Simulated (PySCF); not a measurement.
These 6 structures share the formula C6H5NO2. Method used: PBE0-D3(BJ)/def2-SVP geometry optimisation, gas phase in PySCF. One conformer each; no zero-point energy, no entropy. No frequencies were run at this level. Point groups hold within 0.08 Å.

Question: Rank from lowest to highest electronic energy at this level (kcal/mol).
A. `[O:1]=[CH:2][O:3][c:4]1[cH:5][cH:6][cH:7][cH:8][n:9]1` with O1–C2–O3–C4 0°, C2–O3–C4–C5 4°
B. `[O:1]=[CH:2][O:3][c:4]1[cH:5][cH:6][n:7][cH:8][cH:9]1` with O1–C2–O3–C4 0°, C2–O3–C4–C5 179°
C. `[O:1]=[C:2]([OH:3])[c:4]1[cH:5][cH:6][cH:7][cH:8][n:9]1` with O1–C2–O3–H 0°, O1–C2–C4–C5 0°
D. `[O:1]=[C:2]([OH:3])[c:4]1[cH:5][cH:6][n:7][cH:8][cH:9]1` with O1–C2–O3–H 0°, O1–C2–C4–C5 177°
E. `[O:1]=[CH:2][O:3][c:4]1[cH:5][cH:6][cH:7][n:8][cH:9]1` with O1–C2–O3–C4 2°, C2–O3–C4–C5 -8°
F. `[N:1]#[C:2][C:3]1=[CH:4][CH2:5][C@@H:6]1[O:7][CH:8]=[O:9]` with C5–C6–O7–C8 132°, C6–O7–C8–O9 -1°

Answer: D (0.0), C (0.6), A (12.9), B (16.5), E (17.5), F (60.4).

As drawn, the lowest has an aromatic ring and an O–H bond, which the highest lacks; the highest has a four-membered ring, a C≡N group and a C=C bond outside aromatic rings, which the lowest lacks. Neighbours under 2.5 kcal/mol apart (O=C(O)c1ccncc1 and O=C(O)c1ccccn1; O=COc1ccncc1 and O=COc1cccnc1) can change places with a better method, another conformer or zero-point energy.

```tsv
SMILES	E (Eh)	E rel (kcal/mol)	dipole (D)	point group	A, B, C (MHz)
O=C(O)c1ccncc1	-436.06653	0.0	1.96	near Cs	4053, 1225, 940.7
O=C(O)c1ccccn1	-436.06556	0.6	2.10	Cs	3989, 1271, 963.9
O=COc1ccccn1	-436.04601	12.9	1.66	near Cs	4411, 1200, 943.6
O=COc1ccncc1	-436.04030	16.5	2.37	Cs	4471, 1163, 923.2
O=COc1cccnc1	-436.03865	17.5	0.78	near Cs	4438, 1174, 929.4
N#CC1=CC[C@@H]1OC=O	-435.97031	60.4	4.59	C1	2371, 1279, 906.5
```

Cost: 6 timed runs behind this (PBE0-D3(BJ)/def2-SVP geometry optimisation; inputs of 14 atoms) took 70 s to 3.2 min of wall time each (median 88 s), on one thread of Intel Xeon Platinum 8559C (where recorded). Some hosts were shared with other jobs, which can slow a run.
